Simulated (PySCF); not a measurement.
## Rf⁷⁹⁺ (rutherfordium, charge +79) across methods

[Ar] 3d7, high-spin 4F determinant. Computed with PySCF 2.14 in an uncontracted even-tempered set (16 s from 28 bohr⁻², ratio 2.5; 10 p from 37 bohr⁻², ratio 2.5; 7 d from 37 bohr⁻², ratio 2.5; 4 f from 140 bohr⁻², ratio 2.7; 3 g from 210 bohr⁻², ratio 2.7), with the non-relativistic Hamiltonian (point nucleus).

| method | E (hartree) | mean ε 3p β (eV) | mean ε 3d α (eV) | mean ε 3d β (eV) | Σ⟨r²⟩ (bohr²) | ⟨S²⟩ |
| --- | --- | --- | --- | --- | --- | --- |
| PBE | -27558.20 | -11162.8 | -10707.6 | -10683.9 | 0.3115 | 3.750 |
| PBE0 | -27558.61 | -11188.5 | -10735.5 | -10709.6 | 0.3114 | 3.750 |
| M06 | -27558.60 | -11190.0 | -10740.2 | -10708.5 | 0.3114 | 3.750 |
| LDA | -27545.69 | -11160.4 | -10705.9 | -10679.5 | 0.3116 | 3.750 |
| r2SCAN | -27559.51 | -11173.0 | -10718.5 | -10694.2 | 0.3114 | 3.750 |
| UHF | -27558.44653 | -11263.0 | -10817.1 | -10784.7 | 0.3114 | 3.750 |

Problem. Estimate the same row for BP86.

Solution. E (hartree) = -27560.49; mean ε 3p β (eV) = -11164.1; mean ε 3d α (eV) = -10708.1; mean ε 3d β (eV) = -10685.2; Σ⟨r²⟩ (bohr²) = 0.3114; ⟨S²⟩ = 3.750.

A non-relativistic calculation at this Z misses sizeable relativistic shifts. Spin-orbit coupling is strong in this species (close to jj coupling), so the high-spin LS determinant is a model state, not a physical level.
